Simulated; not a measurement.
Input (B3LYP-D3(BJ)/def2-TZVP):

Input:
```yaml
crystal:
  periodic: [false, false, false]
  atoms:
    - {symbol: C, position_ang: [1.29576187, 0.23408852, 0.08956580]}
    - {symbol: C, position_ang: [-0.14711719, 0.38616034, 0.22611470]}
    - {symbol: C, position_ang: [-1.29148509, 0.87906566, 0.54172139]}
    - {symbol: C, position_ang: [-1.45998891, -0.41116084, -0.17060614]}
    - {symbol: H, position_ang: [1.62625514, -0.68597139, 0.57469398]}
    - {symbol: H, position_ang: [1.57311548, 0.18902115, -0.96500395]}
    - {symbol: H, position_ang: [1.80616192, 1.07823228, 0.55166700]}
    - {symbol: H, position_ang: [-1.70141367, -1.31414182, 0.37848267]}
    - {symbol: H, position_ang: [-1.75878591, -0.42813373, -1.21251151]}
basis:
  gaussian:
    orbitals: def2-TZVP
hamiltonian:
  xc: b3lyp
  dispersion: d3bj
magnetization: {spin_polarized: true, initial_magnetization: 1}
relax: {f_tol: 0.002, max_steps: 150}
```

Output:

```
Functional definition: B3LYP
integrals: 0.05 GiB planned
940 factors; their error is unknown
mean field: 0.73 GiB planned
mean field evaluation 1: about -4218.3707 eV, gradient 4.1e1 eV
mean field evaluation 2: about -4215.2653 eV, gradient 4.7e1 eV
mean field evaluation 4: about -4226.5120 eV, gradient 4.0e0 eV
mean field evaluation 8: about -4226.5893 eV, gradient 8.3e-2 eV
mean field evaluation 16: about -4226.5773 eV, gradient 4.1e-4 eV
mean field -4226.57730784 eV, -155.3238511859 hartree, gradient 8.8e-5 eV, S^2 0.757421; 0 other end points of the search recorded, 0 dependent functions left out
the calculation of the forces begins
reference -4226.57756552 eV, -155.3238606556 hartree; 15, 14 occupied and 139, 140 virtual orbitals, 940 factors
relax step   1: F+E_penalty+E_count = -4226.82690609 eV  Δ(F+E_penalty+E_count) = +0.000e0 eV  max|allowed force component| = 6.867e-1 eV/Å  Δτ_max = 0.0000 Å  (34 SCF iters, accepted)
these checks for a lower state are left out or cut short: starts, cluster_reference, orbital_swaps, neighbouring_geometries, increment
integrals: 0.05 GiB planned
940 factors; their error is unknown
mean field: 0.73 GiB planned
mean field -4226.58817316 eV, -155.3242504792 hartree, gradient 2.4e-5 eV, S^2 0.757287; 0 other end points of the search recorded, 0 dependent functions left out
the calculation of the forces begins
reference -4226.58843110 eV, -155.3242599585 hartree; 15, 14 occupied and 139, 140 virtual orbitals, 940 factors
relax step   2: F+E_penalty+E_count = -4226.83726931 eV  Δ(F+E_penalty+E_count) = -1.036e-2 eV  max|allowed force component| = 2.778e-1 eV/Å  Δτ_max = 0.0118 Å  (40 SCF iters, accepted)
these checks for a lower state are left out or cut short: starts, cluster_reference, orbital_swaps, neighbouring_geometries, increment
integrals: 0.05 GiB planned
940 factors; their error is unknown
mean field: 0.73 GiB planned
mean field evaluation 32: about -4226.5915 eV, gradient 2.2e-5 eV
mean field -4226.59147573 eV, -155.3243718465 hartree, gradient 2.2e-5 eV, S^2 0.757247; 0 other end points of the search recorded, 0 dependent functions left out
the calculation of the forces begins
reference -4226.59173368 eV, -155.3243813259 hartree; 15, 14 occupied and 139, 140 virtual orbitals, 940 factors
relax step   3: F+E_penalty+E_count = -4226.84003538 eV  Δ(F+E_penalty+E_count) = -2.766e-3 eV  max|allowed force component| = 1.679e-1 eV/Å  Δτ_max = 0.0109 Å  (39 SCF iters, accepted)
these checks for a lower state are left out or cut short: starts, cluster_reference, orbital_swaps, neighbouring_geometries, increment
integrals: 0.05 GiB planned
940 factors; their error is unknown
mean field: 0.73 GiB planned
mean field -4226.59243402 eV, -155.3244070631 hartree, gradient 1.9e-5 eV, S^2 0.757224; 0 other end points of the search recorded, 0 dependent functions left out
the calculation of the forces begins
reference -4226.59269195 eV, -155.3244165416 hartree; 15, 14 occupied and 139, 140 virtual orbitals, 940 factors
relax step   4: F+E_penalty+E_count = -4226.84083464 eV  Δ(F+E_penalty+E_count) = -7.993e-4 eV  max|allowed force component| = 8.855e-2 eV/Å  Δτ_max = 0.0050 Å  (39 SCF iters, accepted)
these checks for a lower state are left out or cut short: starts, cluster_reference, orbital_swaps, neighbouring_geometries, increment
integrals: 0.05 GiB planned
940 factors; their error is unknown
mean field: 0.73 GiB planned
mean field -4226.59201843 eV, -155.3243917905 hartree, gradient 2.1e-5 eV, S^2 0.757216; 0 other end points of the search recorded, 0 dependent functions left out
the calculation of the forces begins
reference -4226.59227631 eV, -155.3244012673 hartree; 15, 14 occupied and 139, 140 virtual orbitals, 940 factors
relax step   5: F+E_penalty+E_count = -4226.84079518 eV  Δ(F+E_penalty+E_count) = +3.947e-5 eV  max|allowed force component| = 1.084e-1 eV/Å  Δτ_max = 0.0113 Å  (39 SCF iters, rejected (line search))
these checks for a lower state are left out or cut short: starts, cluster_reference, orbital_swaps, neighbouring_geometries, increment
integrals: 0.05 GiB planned
940 factors; their error is unknown
mean field: 0.73 GiB planned
mean field -4226.59272367 eV, -155.3244177073 hartree, gradient 1.9e-5 eV, S^2 0.757208; 0 other end points of the search recorded, 0 dependent functions left out
the calculation of the forces begins
reference -4226.59298149 eV, -155.3244271822 hartree; 15, 14 occupied and 139, 140 virtual orbitals, 940 factors
relax step   6: F+E_penalty+E_count = -4226.84116163 eV  Δ(F+E_penalty+E_count) = -3.270e-4 eV  max|allowed force component| = 7.520e-3 eV/Å  Δτ_max = 0.0054 Å  (39 SCF iters, accepted)
these checks for a lower state are left out or cut short: starts, cluster_reference, orbital_swaps, neighbouring_geometries, increment
integrals: 0.05 GiB planned
940 factors; their error is unknown
mean field: 0.73 GiB planned
mean field -4226.59266690 eV, -155.3244156213 hartree, gradient 1.8e-5 eV, S^2 0.757209; 0 other end points of the search recorded, 0 dependent functions left out
the calculation of the forces begins
reference -4226.59292473 eV, -155.3244250962 hartree; 15, 14 occupied and 139, 140 virtual orbitals, 940 factors
relax step   7: F+E_penalty+E_count = -4226.84117614 eV  Δ(F+E_penalty+E_count) = -1.451e-5 eV  max|allowed force component| = 9.769e-4 eV/Å  Δτ_max = 0.0023 Å  (40 SCF iters, accepted)
integrals: 0.05 GiB planned
940 factors; their error is unknown
mean field: 0.73 GiB planned
mean field evaluation 64: about -4226.5927 eV, gradient 2.9e-4 eV
mean field -4226.59266690 eV, -155.3244156213 hartree, gradient 1.8e-5 eV, S^2 0.757209; 1 other end points of the search recorded, 0 dependent functions left out
the calculation of the forces begins
reference -4226.59292473 eV, -155.3244250962 hartree; 15, 14 occupied and 139, 140 virtual orbitals, 940 factors
Total energy: -4226.84143396 eV, -155.3335576422 hartree
Atom 0 at     1.299695     0.235731     0.090702 Å, force     0.000674    -0.000257    -0.000154 eV/Å
Atom 1 at    -0.146595     0.400813     0.236154 Å, force    -0.000197     0.000385     0.000031 eV/Å
Atom 2 at    -1.289725     0.871738     0.542032 Å, force    -0.000522    -0.000449    -0.000074 eV/Å
Atom 3 at    -1.483044    -0.413699    -0.172106 Å, force     0.000977     0.000849     0.000418 eV/Å
Atom 4 at     1.641760    -0.681235     0.576476 Å, force    -0.000125    -0.000000    -0.000173 eV/Å
Atom 5 at     1.585712     0.183763    -0.962538 Å, force    -0.000148    -0.000312     0.000108 eV/Å
Atom 6 at     1.817528     1.081953     0.547449 Å, force    -0.000419     0.000065     0.000019 eV/Å
Atom 7 at    -1.712258    -1.324485     0.377455 Å, force    -0.000124    -0.000186    -0.000099 eV/Å
Atom 8 at    -1.770569    -0.427418    -1.221501 Å, force    -0.000115    -0.000095    -0.000077 eV/Å
Dipole moment:     0.383874    -0.250447    -0.154531 e Å
```

It need not be the lowest isomer of its formula.
